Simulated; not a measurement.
Ionisation ladder of radium, from Ra48+ to Ra51+. Each ion is in the ground configuration listed by NIST, and IE = E(next ion) - E(this ion). Method: Dirac Kohn-Sham, PBE, spin-unpolarised, spherical densities, finite nucleus; open shells fill j = l - 1/2 first; Fermi nuclear charge, rms radius 5.7211 fm; computed with a radial shooting solver on a logarithmic mesh with Libxc functionals.

| species | configuration | E (hartree) | IE, Delta-SCF (eV) | -e(HOMO) (eV) | HOMO | IE, NIST (eV) | kind | error (eV) |
|---|---|---|---|---|---|---|---|---|
| Ra48+ | [Kr] 4d4 | -23431.2554 | 2665.5 | 2630.0 | 4d3/2 | 2662 | theory | +3.5 |
| Ra49+ | [Kr] 4d3 | -23333.2988 | 2736.9 | 2701.1 | 4d3/2 | 2731 | theory | +5.9 |
| Ra50+ | [Kr] 4d2 | -23232.7207 | 2808.7 | 2772.7 | 4d3/2 | 2806 | theory | +2.7 |
| Ra51+ | [Kr] 4d1 | -23129.5014 | 2881.1 | 2844.8 | 4d3/2 | 2876 | theory | +5.1 |

Reference values: NIST Atomic Spectra Database (exp. = measured, semi-emp. = semi-empirical, theory = theoretical value adopted there). The ionisation energy per charge of the ion left behind rises most, in proportion, at Ra49+ ([Kr] 4d3), from 54.399 to 54.737 eV. Spin polarisation and multiplet splitting are left out, so open shells lie too high by an amount that depends on their filling.

Beside tabulated values, note that spin-unpolarised runs miss the spin-polarisation part of the exchange energy of open shells.

Run times: 5 timed runs behind this took 0.11 to 5.2 s of wall time each (median 0.13 s), on one thread (processor not recorded).
